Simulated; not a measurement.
Cost and result up the ladder for nido-B6H10 (Et for H, site c on B) (C2H14B6) (22 atoms). The state is a singlet with charge 0. Geometry: r2SCAN-D4/def2-SVP.

```xyz
22

B     1.170    0.336    0.794
B     1.399   -1.284    1.369
B    -0.852   -1.178   -0.353
B     0.096   -2.314    0.675
B    -0.253   -0.693    1.232
B    -0.158    0.431   -0.196
C    -1.037    1.682   -0.615
C    -0.376    2.555   -1.688
H     1.727    1.182    1.440
H     2.083   -1.648    2.284
H    -1.948   -1.442   -0.765
H    -0.291   -3.359    1.112
H    -0.963   -0.496    2.181
H    -1.184    2.283    0.302
H    -2.050    1.387   -0.943
H    -0.984    3.442   -1.932
H     0.615    2.906   -1.359
H    -0.226    1.996   -2.627
H     2.048   -0.594    0.399
H     1.395   -2.385    0.518
H    -0.113   -2.308   -0.625
H    -0.095   -0.498   -1.204
```

The program on 4 threads of Arm Neoverse V2 on a shared host. Times are rough, and most runs start from the orbitals of an earlier one. PBE0-D4/def2-TZVP serves as the yardstick here, not as an exact answer. Differences are given only for rows in sets of like size (and for xTB, whose basis is part of the method), since another set adds its own error. Binding counts from free atoms at the same level (B doublet, C triplet, H doublet; other spins of the atoms weren't run), without zero-point energy or a counterpoise term.

LC-ωPBE has ω = 0.4 bohr⁻¹. Correlated methods freeze 8 core orbitals.

Correlated methods converge slowly with the basis.

| level | functions | wall time |
| --- | --- | --- |
| HF/STO-3G | 54 | 0.25 s |
| PBE-D4/def2-SVP | 182 | 2.1 s |
| PBE0-D4/def2-SVP | 182 | 2.9 s |
| PBE-D4/def2-TZVP (with forces) | 332 | 5.5 s |
| LC-ωPBE/def2-TZVP | 332 | 5.5 s |
| PBE0-D4/def2-TZVP | 332 | 7.5 s |
| MP2/def2-TZVP | 332 | 7.5 s |
| r2SCAN-D4/def2-TZVP | 332 | 8.5 s |
| B97M-V/def2-TZVP | 332 | 18 s |

**Question.** Estimate what each level gives for the binding energy per atom (eV).

**Answer.** 
| level | binding energy per atom (eV) | difference from PBE0-D4/def2-TZVP (eV) |
| --- | --- | --- |
| HF/STO-3G | 4.04 | – |
| PBE-D4/def2-SVP | 4.01 | – |
| PBE0-D4/def2-SVP | 3.99 | – |
| PBE-D4/def2-TZVP (with forces) | 3.97 | 0.03 |
| LC-ωPBE/def2-TZVP | 3.91 | -0.03 |
| PBE0-D4/def2-TZVP | 3.94 | 0.00 |
| MP2/def2-TZVP | 3.80 | -0.14 |
| r2SCAN-D4/def2-TZVP | 3.94 | 0.00 |
| B97M-V/def2-TZVP | 3.93 | -0.02 |
